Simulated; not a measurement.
Reactions of `C=C[Si](F)(F)F`.

Computed with an electronic-structure code on PBE0-D4/def2-TZVP structures; ΔE is electronic, products minus reactants. CBS: MP2 limit from def2 TZ/QZ plus the TZ coupled-cluster correction, frozen cores. This one scheme is used for every species. DFT in def2-TZVPP. Elements past krypton have def2 core potentials. For Ga, Ge, I, In outer-core shells are correlated without core-valence functions, which leaves a few kJ/mol of doubt a bond. Scalar relativity is left out up to krypton. One conformer a species, not always the lowest.

| reaction | CCSD(T)/CBS(def2) (kJ/mol) |
| --- | --- |
| `C=C[Si](F)(F)F` + `[GaH2][GeH3]` → `C=[CH][GaH][GeH3]` + `F[SiH](F)F` | ? |
| `C=C[Si](F)(F)F` + `BNCO` → `BNCOC=C` + `F[SiH](F)F` | 64 |
| `C=C[Si](F)(F)F` + `CS[Si](F)(Cl)Cl` → `CS[Si](F)(F)F` + `C=C[Si](F)(Cl)Cl` | ? |
| `C=C[Si](F)(F)F` + H₂O → `O[Si](F)(F)F` + `C=C` | ? |
| `C=C[Si](F)(F)F` + `O[SiH](O)[SiH](Cl)Cl` → `F[Si](F)(F)[SiH](Cl)Cl` + `C=C[SiH](O)O` | 16 |
| `C=C[Si](F)(F)F` + CH₃SH → `CS[Si](F)(F)F` + `C=C` | -45 |
| `C=C[Si](F)(F)F` + `CN(C)[SiH3]` → `C=C[SiH](F)F` + `CN([SiH3])CF` | 209 |
| `C=C[Si](F)(F)F` + `[Cl][InH][I]` → `C=C[Si](F)(F)Cl` + `[F][InH][I]` | 110 |
| `C=C[Si](F)(F)F` + `O[Si](Cl)(Cl)Cl` → `F[Si](F)(F)O[Si](Cl)(Cl)Cl` + `C=C` | -113 |
| `C=C[Si](F)(F)F` + `[Cl][In]([Cl])[I]` → `F[Si](F)(F)I` + `C=[CH][In]([Cl])[Cl]` | 86 |

Task: Fill in the missing values. (Best estimate.)

Result: the program gave: `C=C[Si](F)(F)F` + `[GaH2][GeH3]` → `C=[CH][GaH][GeH3]` + `F[SiH](F)F`: +2.3 kJ/mol; `C=C[Si](F)(F)F` + `CS[Si](F)(Cl)Cl` → `CS[Si](F)(F)F` + `C=C[Si](F)(Cl)Cl`: +5.5 kJ/mol; `C=C[Si](F)(F)F` + H₂O → `O[Si](F)(F)F` + `C=C`: -99.2 kJ/mol.

Largest T1 diagnostic: 0.014, for `[F][InH][I]`.

Wall-clock times of runs on species here (3 to 14 atoms): PBE0-D4/def2-TZVPP single point (27 runs), 0.2 to 6.5 s each on 2 to 4 threads, plus one NVIDIA H100 GPU for 3 of the runs; PBE0-D4/def2-TZVP vibrational analysis (23 runs), 0.8 s to 3.5 min each on 2 to 4 threads, plus one NVIDIA H100 GPU for 2 of the runs. They ran on various AMD EPYC, Arm Neoverse and Intel Xeon processors (where recorded). Some hosts and some GPUs were shared with other jobs. The program was a development build.
